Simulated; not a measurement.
Reactions of `S=C[SiH2]S`.

Isolated molecules relaxed with PBE0-D4/def2-TZVP; ΔE leaves out vibrations. CCSD(T)/CBS is the MP2 limit (def2-TZVPP, def2-QZVPP) plus CCSD(T) − MP2 in def2-TZVPP, frozen cores. This one scheme is used for every species, atoms too. Functionals use def2-TZVPP. Open shells (•) are unrestricted, without spin–orbit coupling. Spin–orbit coupling would lower the free atoms: a little for C, S, Si. For Br, Se outer-core shells are correlated without core-valence functions, so the limit isn't a true one: a few kJ/mol of doubt a bond, and 10 to 20 or more in all where bonds break to atoms. Scalar relativity is left out up to krypton. Each species was taken in one conformer, which may not be the lowest.

| reaction | CCSD(T)/CBS(def2) (kJ/mol) |
| --- | --- |
| `S=C[SiH2]S` → C• + 4 H• + 2 S• + Si• | 2592 |
| `S=C[SiH2]S` → `SC1[SiH2]S1` | 16 |
| `S=C[SiH2]S` + `C=C` → `C=C[SiH2]S` + `C=S` | -2 |
| `S=C[SiH2]S` + `O[SiH](F)[SiH3]` → `F[SiH]([SiH3])OC=S` + `[SiH3]S` | 43 |
| `S=C[SiH2]S` + `[OH][Al]([F])[SeH]` → `S=C[SiH2][SeH]` + `[OH][Al]([F])[SH]` | ? |
| `S=C[SiH2]S` + `C=C(F)Br` → `S=C[SiH2]Br` + `C=C(F)S` | -49 |
| `S=C[SiH2]S` + `OCS` → `OCS[SiH2]S` + `C=S` | ? |
| `S=C[SiH2]S` → `C[SiH]1SS1` | -134 |
| `S=C[SiH2]S` → `C=S` + `[SiH]S` | ? |
| `S=C[SiH2]S` + HCl → `S[SiH2]Cl` + `C=S` | -94 |

Fill in the missing values. (Estimate.)

Computed: `S=C[SiH2]S` + `[OH][Al]([F])[SeH]` → `S=C[SiH2][SeH]` + `[OH][Al]([F])[SH]`: +4.1 kJ/mol; `S=C[SiH2]S` + `OCS` → `OCS[SiH2]S` + `C=S`: -72.6 kJ/mol; `S=C[SiH2]S` → `C=S` + `[SiH]S`: +166.1 kJ/mol.

Largest T1 diagnostic: 0.016, for `[SiH]S`.

Wall-clock times of runs on species here (2 to 11 atoms): PBE0-D4/def2-TZVPP single point (20 runs), 0.2 to 5.5 s each; MP2/def2-QZVPP single point (15 runs), 5.5 to 41 s each; PBE0-D4/def2-TZVP relaxation (20 runs), 0.65 s to 7.6 min each; PBE0-D4/def2-TZVP vibrational analysis (17 runs), 1.5 s to 5 min each. They ran on 2 to 4 threads of various AMD EPYC, Arm Neoverse and Intel Xeon processors (where recorded). Some hosts were shared with other jobs. The program was a development build.
